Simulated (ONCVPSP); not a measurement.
How hard is this zirconium ONCV potential?

| Item | Value |
| --- | --- |
| Element | Zr (Z = 40) |
| Generator | ONCVPSP 4.0.1 |
| Type | optimised norm-conserving Vanderbilt (ONCV) |
| Functional | PBEsol |
| Relativity | scalar-relativistic |
| Frozen core | [Ar] 3d10 |
| Valence charge | 12 |
| Reference configuration | 4s2 4p6 4d2 (charge +2) |
| Partial waves | 4s: rc 1.80 bohr, ncon 4, nbas 7, qcut 6.1 1/bohr, 2 projectors, debl 1.7 Ha; 4p: rc 2.10 bohr, ncon 4, nbas 7, qcut 6.3 1/bohr, 2 projectors, debl 1.1 Ha; 4d: rc 2.70 bohr, ncon 4, nbas 9, qcut 5.7 1/bohr, 1 projector; f scattering state at 0.17 Ha: rc 2.50 bohr, ncon 4, nbas 8, qcut 5.1 1/bohr, 2 projectors, debl 3.9 Ha |
| Local potential | polynomial inside 1.15 bohr (lpopt 5, dvloc0 0 Ha) |
| Core correction | none |

In the s channel the program set the typed energies aside and used -2.533, 0.250 Ha. In the p channel the program set the typed energies aside and used -1.723, 0.250 Ha.

Task: For each optimised wave give the share of its norm inside rc, the residual kinetic energy above qcut (Ha) and the cutoffs (Ha) for errors of 10, 1, 0.1 and 0.01 mHa per electron.

Result:

```json
{"wave": "4s", "norm inside rc": "0.911", "residual KE": "3.8e-05", "10 mHa": "11.0", "1 mHa": "14.6", "0.1 mHa": "17.4", "0.01 mHa": "34.4"}
{"wave": "s projector 2", "norm inside rc": "0.059", "residual KE": "6.3e-05", "10 mHa": "9.6", "1 mHa": "14.4", "0.1 mHa": "17.9", "0.01 mHa": "39.6"}
{"wave": "4p", "norm inside rc": "0.920", "residual KE": "7.9e-08", "10 mHa": "7.8", "1 mHa": "10.2", "0.1 mHa": "12.3", "0.01 mHa": "13.9"}
{"wave": "p projector 2", "norm inside rc": "0.080", "residual KE": "2.3e-06", "10 mHa": "6.5", "1 mHa": "8.9", "0.1 mHa": "10.9", "0.01 mHa": "16.4"}
{"wave": "4d", "norm inside rc": "0.817", "residual KE": "5.3e-07", "10 mHa": "8.6", "1 mHa": "11.0", "0.1 mHa": "12.9", "0.01 mHa": "14.4"}
{"wave": "f projector 1", "norm inside rc": "0.154", "residual KE": "4.7e-05", "10 mHa": "6.6", "1 mHa": "9.7", "0.1 mHa": "12.1", "0.01 mHa": "29.9"}
{"wave": "f projector 2", "norm inside rc": "0.136", "residual KE": "5.3e-02", "10 mHa": "23.8", "1 mHa": "52.2", "0.1 mHa": "59.7", "0.01 mHa": "85.2"}
```

The occupied waves need 15 Ha and 17 Ha for 1 and 0.1 mHa. The cutoffs count occupied waves only; projector 2 of the f channel, the hardest unoccupied one, needs 52 Ha at the loose tolerance. Note: no bound ghost flagged; GHOST(+) flagged for f at 17.9 eV, s at 117.5 eV.

Cost: the ONCVPSP run behind this needed 3.2 s on one thread (processor not recorded).
